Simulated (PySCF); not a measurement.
C₆ coefficients of unlike pairs at PBE0

Calculated with PySCF 2.14 from the dipole response of each species, C₆(A,B) = (3/π) ∫ α_A(iu) α_B(iu) du, in atomic units, from isotropic polarisabilities. For ions this is the dispersion term alone; charge-induced terms of lower order in 1/R come first.

| species | configuration | basis | relativity | α (bohr³) | C₆ (like pair) |
| --- | --- | --- | --- | --- | --- |
| Ga | [Ar] 3d10 4s2 4p1 (2P) | aug-cc-pVQZ-DK (8s7p5d3f2g) | spin-free X2C | 59.16 | 498.2 |
| P²⁺ | [Ne] 3s2 3p1 (2P) | aug-cc-pV(D+d)Z (5s4p3d) | none | 9.260 | 33.41 |
| Rn³⁺ | [Xe] 4f14 5d10 6s2 6p3 (4S) | aug-cc-pwCVTZ-DK3 (11s10p8d5f1g) | spin-free X2C | 11.03 | 80.21 |
| Rn | [Rn] (1S) | aug-cc-pVTZ-PP with ECP60MDF (6s5p4d2f) | core potential | 34.13 | 414.5 |

(1) Estimate C₆ for Rn with Rn³⁺.

No spin-orbit coupling is included, so Rn³⁺, close to jj coupling, stand for model states.

The other pairs:

```json
{"pair": "P²⁺, Ga", "C₆": "118.9"}
{"pair": "Rn³⁺, Ga", "C₆": "162.9"}
{"pair": "Rn, P²⁺", "C₆": "117.6"}
{"pair": "Rn³⁺, P²⁺", "C₆": "49.69"}
{"pair": "Rn, Ga", "C₆": "423.0"}
```

## Answers

(1) The integral gives 175.0. The combination rule 2 C_A C_B / (C_A α_B/α_A + C_B α_A/α_B) gives 174.0 and the geometric mean 182.3.
